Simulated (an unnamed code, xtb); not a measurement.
One start, two levels: C2H8Cl2Si2, drawn as C[SiH2][Si@H](Cl)CCl.

```xyz
14

Cl     1.0949     2.8974     0.9220
Si     0.8897     1.0470    -0.0368
Si    -0.1457    -0.3898     1.3241
C     -0.0902     1.2506    -1.6153
C     -0.3974    -2.0082     0.4303
Cl    -1.7047     1.9027    -1.2506
H      2.2220     0.5187    -0.3643
H      0.6756    -0.6094     2.5235
H     -1.4520     0.1623     1.7118
H     -0.1946     0.2645    -2.1126
H      0.4445     1.9487    -2.2914
H      0.5869    -2.4181     0.1243
H     -1.0237    -1.8390    -0.4696
H     -0.9053    -2.7275     1.1049
```
Charge 0, spin multiplicity 1.

With GFN2-xTB (xtb) the first stationary point (minimum) lies 7.23 kcal/mol below the start; the intended bonds are there; point group C1.

**Question.** What does PBE0/def2-TZVP, restricted in the unnamed code give from the same start?

**Answer.** The same connectivity: the first stationary point (minimum) lies 4.26 kcal/mol below the start; the intended bonds are there; point group C1.
Bonds (Å): Cl1–Si2 2.065, Si2–Si3 2.347, Si2–C4 1.886, Si2–H7 1.490, Si3–C5 1.877, Si3–H8 1.490, Si3–H9 1.487, C4–Cl6 1.784, C4–H10 1.092, C4–H11 1.091, C5–H12 1.092, C5–H13 1.092, C5–H14 1.092; angles (°): Cl1–Si2–Si3 109.6, Cl1–Si2–C4 108.6, Cl1–Si2–H7 106.7, Si3–Si2–C4 112.5, Si3–Si2–H7 113.1, C4–Si2–H7 106.2, Si2–Si3–C5 111.4, Si2–Si3–H8 107.0, Si2–Si3–H9 108.4, C5–Si3–H8 110.6, C5–Si3–H9 111.1, H8–Si3–H9 108.1, Si2–C4–Cl6 111.3, Si2–C4–H10 110.3 (the first ones only). PBE0: Another start of this set ends 44.1 kcal/mol lower at this level (C[Si@H](Cl)C[SiH2]Cl; C1). Bonds are judged by distance (1.2 times the sum of covalent radii, 1.32 for bridging hydrogen, 1.5 where pieces are held stiffly; atoms across a flat four-ring of two O, N, S or halogen bridges, and doubly bridged s-block atoms, are not joined).
